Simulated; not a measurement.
Isomers of C12H24Br3MoO3 (quartet), relaxed with r2SCAN-D4/def2-SVP; total energies from the program at PBE0-D4/def2-TZVP.

```json
{"isomer": "A", "description": "mer-MoBr3(THF)3 (C12H24Br3MoO3)", "energy (Eh)": "-8486.85443"}
{"isomer": "B", "description": "fac-MoBr3(THF)3 (C₁₂H₂₄Br₃MoO₃)", "energy (Eh)": "-8486.84838"}
```

In the def2 sets Mo takes a core potential; there is no spin–orbit coupling. Single mean-field runs in def2-TZVP are fitted with def2-universal-jkfit.

Problem. Work out the relative energies (1 Eh = 2625.5 kJ/mol) and the Boltzmann populations at 800 K from electronic energies alone (R = 8.314 J/mol/K).

Solution. ΔE: A 0.0, B 15.9 kJ/mol. RT = 6.65 kJ/mol. Factors exp(−ΔE/RT): A 1, B 0.0915; sum 1.091. Populations: A 91.6 %, B 8.4 %. Zero-point energy, vibrational entropy and symmetry numbers are left out and can shift these; an error of 4 kJ/mol changes a ratio by a factor of 1.8. Over the other density-functional and correlated levels in def2 sets, the gap between A and B ranges from 10 to 16 kJ/mol.

Cost: of two timed runs behind this (PBE0-D4/def2-TZVP single point; inputs of 43 atoms), the shorter took 9 s of wall time and the longer 14 s, on one NVIDIA H100 GPU, with 4 threads of AMD EPYC 7R13. The hosts and some GPUs were shared, and the program was a development build.
